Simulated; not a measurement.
Isolated molecules relaxed with PBE0-D4/def2-TZVP; ΔE leaves out vibrations. CBS: MP2 limit from def2 TZ/QZ plus the TZ coupled-cluster correction, frozen cores. This one scheme is used for every species. Functionals use def2-TZVPP. B3LYP here is the variant with VWN-RPA as its local correlation; programs differ in this. HSE06 is defined as in plane-wave codes. Elements past krypton have def2 core potentials. For Hf outer-core shells are correlated without core-valence functions, which leaves a few kJ/mol of doubt a bond. Each species was taken in one conformer, which may not be the lowest.

Reaction (formal exchange of groups at the Hf–N bond): `[NH2][Hf]([F])([F])[Cl]` + `c1ccccc1` → `[F][Hf]([F])([Cl])[c]1ccccc1` + NH₃

```csv
level,ΔE (kJ/mol)
r2SCAN0-D4,108.1
BHLYP-D4,108.4
B3LYP,115.1
HSE06,109.0
```

**Question.** What does CCSD(T)/CBS give? (An estimate is asked.)

**Answer.** The program gave: +101.5 kJ/mol. The listed levels differ from it by 6.6, 6.9, 13.6, 7.5 kJ/mol.

Largest T1 diagnostic among the species: 0.015.

In def2-TZVPP, CCSD(T) changes the Hartree–Fock value by −22.0 kJ/mol (the triples alone add −4.6 kJ/mol) and MP2 changes it by −24.6 kJ/mol. The D4 term adds −8.6 kJ/mol with B3LYP and −5.4 kJ/mol with PBE0; it sums over pairs of atoms, weighted by their polarisabilities, and B3LYP, whose exchange is more repulsive, gets the larger term.

CCSD(T)/CBS has its own doubt, a few kJ/mol and more with outer-core shells, so smaller differences from it don't rank the levels.

Wall times of runs on species here (4 to 15 atoms): PBE0-D4/def2-TZVPP single point (4 runs), 0.46 to 4.8 s each on 2 to 4 threads, plus one NVIDIA H100 GPU for one of the runs; CCSD(T)/def2-TZVPP single point (4 runs), 1.6 s to 3.4 min each on 2 to 4 threads, plus one NVIDIA H100 GPU for one of the runs. They ran on various AMD EPYC and Arm Neoverse processors (where recorded). Some hosts and some GPUs were shared, and the program was a development build.
